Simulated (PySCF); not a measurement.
[Gd(CN)2]+ at several levels of theory

Computed with PySCF 2.14.0 (density fitting, no spin-orbit coupling) at the geometry relaxed with BP86:

```xyz
5
[Gd(CN)2]+ (singlet in the valence; each metal's 4f electrons, 7 of them, lie in its core potential, out of spins and levels)
Gd   -1.2602   -0.0713    0.0000
C     0.0855    0.0048    1.8320
N     0.7431    0.0421    2.8162
C     0.0855    0.0048   -1.8320
N     0.7431    0.0421   -2.8162
```

| level | basis | state | HOMO (eV) | gap (eV) | charge on Gd1 (e) | population of f-type functions on Gd1 (polarisation alone where 4f lies in the core) | dipole about the centre of mass (D) | largest force component (eV/Å) |
| --- | --- | --- | --- | --- | --- | --- | --- | --- |
| BP86 | Gd lcecp-1-SVP with ECP53, C def2-SVP, N def2-SVP | singlet | -12.64 | 3.43 | 1.46 | 0.03 | 7.80 | 0.01 |
| BP86 | Gd lcecp-1-TZVP with ECP53, C def2-TZVP, N def2-TZVP | singlet | -12.71 | 3.51 | 1.78 | 0.02 | 8.01 | 0.74 |
| PBE0 | Gd def2-SVP with ECP28, C def2-SVP, N def2-SVP | octet | -14.14 | 3.29 | 1.74 | 7.02 | 7.52 | 1.62 |

In the lcecp rows the 4f levels are missing from HOMO and gap, and the state counts the valence alone.

HOMO and gap are taken over both spins. Charges are Mulliken's, which hang on the basis. The relaxation used the grid (50, 194), these runs (75, 302) or, all-electron (x2c bases, spin-free X2C Hamiltonian), (99, 590).

Q: Order these levels, in the first row's basis, by the HOMO–LUMO gap they give here, smallest first.
A. wB97X
B. TPSSh
C. B3LYP
D. TPSS

A: D (3.55 eV), B (4.42 eV), C (4.79 eV), A (9.91 eV).

Q: And their other results?

A: 
| level | state | HOMO (eV) | gap (eV) | charge on Gd1 (e) | population of f-type functions on Gd1 (polarisation alone where 4f lies in the core) | dipole about the centre of mass (D) | largest force component (eV/Å) |
| --- | --- | --- | --- | --- | --- | --- | --- |
| wB97X | singlet | -16.35 | 9.91 | 1.66 | 0.03 | 9.07 | 2.05 |
| TPSS | singlet | -12.62 | 3.55 | 1.55 | 0.03 | 8.06 | 0.46 |
| TPSSh | singlet | -13.24 | 4.42 | 1.60 | 0.03 | 8.32 | 1.00 |
| B3LYP | singlet | -13.72 | 4.79 | 1.53 | 0.03 | 8.33 | 1.37 |

In the first row's basis the gap widens with exact exchange: 3.4 to 3.5 eV for BP86, TPSS (none); 4.4 to 4.8 eV for TPSSh, B3LYP (a fixed share); 9.9 eV for wB97X (rising or full at long range).

An lcecp potential fixes the number of 4f electrons, so in runs with it no electron can move into or out of that shell.

Rows with open f shells in the valence may stand above their lowest state, and their gaps can end on f levels.

Some runs are spin-contaminated.

Cost: 7 timed runs behind this (inputs of 5 atoms) took 5.8 s to 6.5 min of wall time each (median 9 s), on 2 threads of Intel Xeon Platinum 8259CL (Skylake/Cascade Lake). The hosts were shared with other jobs, which can slow a run.
